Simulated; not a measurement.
Results of a calculation; reference values are marked as such.
Lv, 116 electrons, occupied as [Rn] 5f14 6d10 7s1 7p5 (a chosen configuration; the ground configuration is not known). Level of theory: scalar-relativistic Kohn-Sham, SCAN, spin-polarised, spherical densities, finite nucleus; open shells are filled with parallel spins first (spin-orbit coupling, left out, can overturn this in heavy ions); meta-GGA in the generalised Kohn-Sham scheme; Fermi nuclear charge, rms radius 6.12 fm (estimated from 0.836 A^(1/3) + 0.57 fm) (a radial shooting solver on a logarithmic mesh with Libxc functionals).

Unscreened Slater integrals over Kohn-Sham orbitals (eV). They are taken over the spin-up orbitals.

F0(7p,7p): 8.5655
F2(7p,7p): 4.6682
F0(7p,7s): 9.8524
G1(7p,7s): 4.8719
F0(7p,6d): 10.472
F2(7p,6d): 3.5801
G1(7p,6d): 1.4656
G3(7p,6d): 1.2069
F0(7p,6p): 10.796
F2(7p,6p): 2.6384
G0(7p,6p): 0.38894
G2(7p,6p): 0.54974
F0(7s,7s): 12.426
F0(7s,6d): 14.100
G2(7s,6d): 4.5886
F0(7s,6p): 14.967
G1(7s,6p): 1.8581
F0(6d,6d): 17.512
F2(6d,6d): 9.4415
F4(6d,6d): 6.4047
F0(6d,6p): 19.670
F2(6d,6p): 9.9900
G1(6d,6p): 11.419
G3(6d,6p): 7.2627
F0(6p,6p): 23.241
F2(6p,6p): 12.809

Derived for the open shells (J is the average intra-shell exchange parameter used in DFT+U). 7p: J = F2/5 = 0.9336 eV.

Timing: the run behind this took 0.65 s (wall time) on one thread (processor not recorded).
